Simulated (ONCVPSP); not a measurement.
**Transferability test, ONCV potential for neptunium (Np)**

| Item | Value |
| --- | --- |
| Element | Np |
| Generator | ONCVPSP 4.0.1 |
| Type | optimised norm-conserving Vanderbilt (ONCV) |
| Functional | BLYP |
| Relativity | scalar-relativistic |
| Frozen core | [Xe] 4f14 5d10 |
| Valence charge | 15 |
| Reference configuration | 5f4 6s2 6p6 6d1 7s2 |
| Partial waves | 6s+7s: rc 2.50 bohr, ncon 5, nbas 8, qcut 3.8 1/bohr, 2 projectors; 6p: rc 2.00 bohr, ncon 4, nbas 8, qcut 3.6 1/bohr, 2 projectors, debl 0.7 Ha; 6d: rc 2.54 bohr, ncon 3, nbas 6, qcut 3 1/bohr, 1 projector; 5f: rc 1.10 bohr, ncon 4, nbas 7, qcut 9.4 1/bohr, 2 projectors, debl 3.5 Ha |
| Local potential | polynomial inside 0.80 bohr (lpopt 5, dvloc0 1 Ha) |
| Core correction | Teter function, fcfact 3.25, rcfact 1.35 |

In the p channel the program set the typed energies aside and used -0.873, 0.250 Ha.

Energies are relative to the spin-unpolarised reference configuration 5f4 6s2 6p6 6d1 7s2; without spin polarisation the order of configurations can differ from experiment. Not all tests gave a result: 1 of 4 tests not solved or not reliable.

| valence configuration | charge | ΔE all-electron (eV) | error AE − PS (meV) |
| --- | --- | --- | --- |
| 5f4 6s2 6p6 6d1 7s1 | +1 | 6.742 | -4.5 |
| 5f4 6s2 6p6 6d1 7s0 | +2 | 19.064 | -13 |
| 5f4 6s2 6p6 6d1 7s0 7p1 | +1 | 10.905 | -8.6 |

Levels in the configuration 5f4 6s2 6p6 6d1 7s0 7p1:

| level | all-electron (eV) | pseudo (eV) |
| --- | --- | --- |
| 5f | -11.549 | -11.578 |
| 6s | -57.342 | -57.371 |
| 6p | -31.302 | -31.295 |
| 6d | -8.861 | -8.853 |
| 7p | -6.019 | -6.019 |

Note: ghosts flagged at negative energy: s at -571.2 eV, p at -333.7 eV, d at -179.1 eV; GHOST(+) flagged for s at 16.9 eV. A true bound ghost makes a file unfit for plane-wave use.

The ONCVPSP run behind this took 5 s of wall time on one thread (processor not recorded).
